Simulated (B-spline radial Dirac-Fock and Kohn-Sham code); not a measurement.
# The N6-O45O45 Auger spectrum of Np

System: the free neptunium atom, configuration [Rn] 5f3 6d2 7s2 (not the ground configuration).

The computed values come from a B-spline atomic structure program: relaxed Dirac-Fock hole states (ΔSCF) with Breit and QED corrections and a finite nucleus. The two-hole levels come from diagonalising the Coulomb interaction among the jj configurations; intensities are independent-particle Coulomb rates. Kinetic energies are from the vacuum level. The model has no electron correlation. Open outer shells are spectators and are not coupled to the holes.

```
kinetic energy (eV)  J  leading jj holes (weight)  leading LS term (weight)  intensity (%)
              159.2  0                O4O4 (0.96)                ¹S0 (0.60)           13.3
              164.7  2                O4O4 (0.98)                ³F2 (0.54)           21.7
              171.3  4                O4O5 (0.98)                ¹G4 (0.90)           39.7
              171.8  1                O4O5 (1.00)                ³P1 (1.00)            3.7
              172.8  2                O4O5 (0.98)                ³P2 (0.51)            5.8
              174.7  3                O4O5 (1.00)                ³F3 (1.00)            7.7
              177.3  0                O5O5 (0.96)                ³P0 (0.60)            0.6
              181.2  2                O5O5 (0.99)                ¹D2 (0.49)            4.8
              183.2  4                O5O5 (0.98)                ³F4 (0.90)            2.8
```

The strongest line, by its leading LS label ¹G4, lies at 171.3 eV. The mean weight of the leading component is 0.98 in jj and 0.73 in LS coupling, so jj labels describe these levels better.
